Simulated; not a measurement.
Consider the cleavage of the Si–Sb bond: `C[O][Sb]([F])[SiH3]` + `[OH][Cd][OH]` → `[OH][Cd][O][SiH3]` + `C[O][SbH][F]`.

Isolated molecules relaxed with PBE0-D4/def2-TZVP; ΔE leaves out vibrations. CCSD(T)/CBS is the MP2 limit (def2-TZVPP, def2-QZVPP) plus CCSD(T) − MP2 in def2-TZVPP, frozen cores. Elements past krypton have def2 core potentials. For Cd, Sb outer-core shells are correlated without core-valence functions, which leaves a few kJ/mol of doubt a bond. Each species was taken in one conformer, which may not be the lowest.

`C[O][Sb]([F])[SiH3]`:

Z-matrix (Å, degrees):
```
C
O 1 1.411
H 1 1.093 2 108.1
H 1 1.098 2 112.7 3 119.3
H 1 1.095 2 111.0 3 -118.9
Sb 2 1.952 1 119.7 3 -157.2
Si 6 2.601 2 88.9 1 -176.4
F 6 1.929 2 97.3 1 -83.7
H 7 1.483 6 108.6 2 48.3
H 7 1.487 6 109.4 2 168.8
H 7 1.488 6 109.1 2 -72.2
```

`[OH][Cd][OH]`:

```xyz
5

O    -1.379    1.354   -0.400
Cd    0.108    0.140   -0.017
O     1.704   -0.933    0.349
H    -2.010    0.976   -1.018
H     1.577   -1.536    1.085
```

`[OH][Cd][O][SiH3]`:

```xyz
8

O    -0.237    2.483   -2.398
Cd   -0.447    1.126   -1.010
O    -0.836   -0.267    0.301
Si    0.058   -1.352    1.114
H     0.418    3.146   -2.166
H     0.750   -2.308    0.198
H     1.120   -0.698    1.937
H    -0.825   -2.131    2.023
```

`C[O][SbH][F]`:

Cartesian coordinates in Å:
```
C 0.859 -0.585 -0.278
O 0.720 0.438 0.688
Sb -1.004 1.240 1.051
F -1.423 1.734 -0.756
H 0.666 -0.210 -1.288
H 1.886 -0.951 -0.229
H 0.177 -1.422 -0.081
H -1.881 -0.244 0.892
```

| species | SCS-MP2/def2-TZVPP energy (Eh) |
| --- | --- |
| `C[O][Sb]([F])[SiH3]` | -745.08786 |
| `[OH][Cd][OH]` | -318.95820 |
| `[OH][Cd][O][SiH3]` | -609.24070 |
| `C[O][SbH][F]` | -454.84589 |

Q: Work out ΔE.

A: ΔE = (-609.24070) + (-454.84589) − (-745.08786) − (-318.95820) = -0.04053 Eh = -106.4 kJ/mol. CCSD(T)/CBS gives -87.9 kJ/mol.

Largest T1 diagnostic among the species: 0.017.

At CCSD(T), def2-SVP lies −12.1 kJ/mol from the extrapolated value and def2-TZVPP −10.5 kJ/mol. From PBE to PBE0 (25 % exact exchange), in def2-TZVPP and without D4, ΔE moves by −13.2 kJ/mol. Leaving LDA and LC-ωPBE aside and taking each functional with its dispersion term where it has one, the values, not all of them listed here, spread over 38.5 kJ/mol, from BHLYP-D4 to PBE-D4. LDA lies −3.2 kJ/mol from PBE without D4.

Wall-clock times of runs on species here (5 to 11 atoms): PBE-D4/def2-TZVPP single point (4 runs), 0.5 to 2.6 s each; PBE0-D4/def2-TZVPP single point (4 runs), 0.5 to 2.7 s each; BHLYP-D4/def2-TZVPP single point (4 runs), 0.5 to 2.7 s each; MP2/def2-QZVPP single point (4 runs), 1.9 to 19 s each; PBE0-D4/def2-TZVP relaxation (4 runs), 12 to 83 s each; CCSD(T)/def2-TZVPP single point (4 runs), 11 s to 3.5 min each. They ran on 2 to 4 threads of various AMD EPYC, Arm Neoverse and Intel Xeon processors (where recorded). Some hosts were shared with other jobs. The program was a development build.
